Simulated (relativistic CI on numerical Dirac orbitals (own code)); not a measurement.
**Line list: Electric-dipole lines, Db⁴³⁺**

These numbers are calculated, not measured: Dirac-Coulomb-Breit CI, orbitals from a KLI potential per configuration, a model potential for QED, unscaled Slater integrals (own radial code, finite nucleus).

Configurations in the expansion (outside the closed core [Kr] 4d10): 4f¹⁴5s², 4f¹⁴5s5p, 4f¹⁴5s5d, 4f¹⁴5s5f, 4f¹⁴5s5g, 4f¹⁴5p5d, 4f¹³5s²5p, 4f¹⁴5p², 4f¹³5p³, 4f¹⁴5d², 4f¹³5p5d², 4f¹⁴5f², 4f¹³5p5f², 4f¹⁴5p5f, 4f¹³5p²5f. Double excitations out of closed p, d and f shells are left out; levels of such configurations are missing from the list, as are those of other unlisted configurations, and high levels can miss mixing partners.

```csv
λ vac (Å),Lower,Upper,A (s⁻¹),gf,Branching (%)
37.585,4f¹⁴5p² ¹D2 [8],4f¹⁴5p5d ³F°3 [38],2.30e+12,3.41e+00,45.9
37.749,4f¹⁴5p² ³P0 [4],4f¹⁴5p5d ³D°1 [18],3.95e+12,2.53e+00,96.1
37.842,4f¹⁴5s5p ³P°1 [3],4f¹⁴5s5d ³D2 [12],2.55e+12,2.74e+00,98.6
38.089,4f¹⁴5p5d ³F°3 [21],4f¹⁴5d² ¹G4 [62],2.70e+12,5.28e+00,83.1
43.830,4f¹⁴5s5p ³P°2 [5],4f¹⁴5p² ³P2 [19],1.69e+12,2.44e+00,47.1
44.457,4f¹⁴5s² ¹S0 [1],4f¹⁴5s5p ¹P°1 [6],2.42e+12,2.15e+00,100.0
44.541,4f¹⁴5s5d ³D2 [12],4f¹⁴5p5d ³F°3 [38],1.97e+12,4.10e+00,39.2
44.903,4f¹⁴5s5p ³P°1 [3],4f¹⁴5p² ¹D2 [8],1.14e+12,1.73e+00,94.6
45.956,4f¹⁴5s5p ¹P°1 [6],4f¹⁴5p² ³P2 [19],1.90e+12,3.01e+00,52.9
45.967,4f¹⁴5s5d ³D3 [15],4f¹⁴5p5d ³F°4 [39],1.88e+12,5.36e+00,99.9
57.629,4f¹⁴5p5d ³F°2 [17],4f¹⁴5p5f ³G3 [41],1.18e+12,4.10e+00,91.5
58.779,4f¹⁴5p5d ³F°3 [38],4f¹⁴5p5f ³G4 [69],1.71e+12,7.96e+00,51.2
63.952,4f¹⁴5p5d ³F°4 [39],4f¹⁴5p5f ³G5 [71],1.12e+12,7.56e+00,41.2
64.972,4f¹⁴5p5d ³D°3 [43],4f¹⁴5p5f ¹G4 [75],2.03e+12,1.16e+01,58.2
65.253,4f¹⁴5s5d ³D3 [15],4f¹⁴5s5f ³F°4 [33],8.14e+11,4.67e+00,99.8
66.202,4f¹⁴5s5d ¹D2 [16],4f¹⁴5s5f ¹F°3 [34],8.26e+11,3.80e+00,86.1
66.318,4f¹⁴5p² ³P2 [19],4f¹⁴5p5d ³D°3 [43],1.41e+12,6.51e+00,43.5
67.184,4f¹⁴5s5p ³P°2 [5],4f¹⁴5s5d ³D3 [15],7.53e+11,3.57e+00,100.0
68.722,4f¹⁴5p² ¹D2 [8],4f¹⁴5p5d ³F°3 [21],5.63e+11,2.79e+00,89.1
69.816,4f¹⁴5s5p ¹P°1 [6],4f¹⁴5s5d ¹D2 [16],6.09e+11,2.23e+00,69.6
```

Terms are leading LS components. Brackets give the number of a level in order of energy, since labels repeat. The list gives strong lines, with weight on those to low levels, without lines whose two gauges differ by over a factor of 2.5, among the lowest 200 of 1752 levels, so that lines to higher ones, which can be the strongest, are missing. Levels whose partners in the same complex of configurations lie outside the list can be far off, and so can their lines. Rates are taken at the computed energies, electric ones in the length gauge.

At this charge energies of transitions that change n are usually good to better than 1 %, and those within a shell (Δn = 0) to a few per cent.

LS names give the leading component of a level, which can be under half, so a name can repeat, a term be missing and a line seem to break the LS rules.

Run time: the calculation behind this took 1.6 s of wall time on one thread of Arm Neoverse V2. The host was shared with other jobs, which can slow a run.
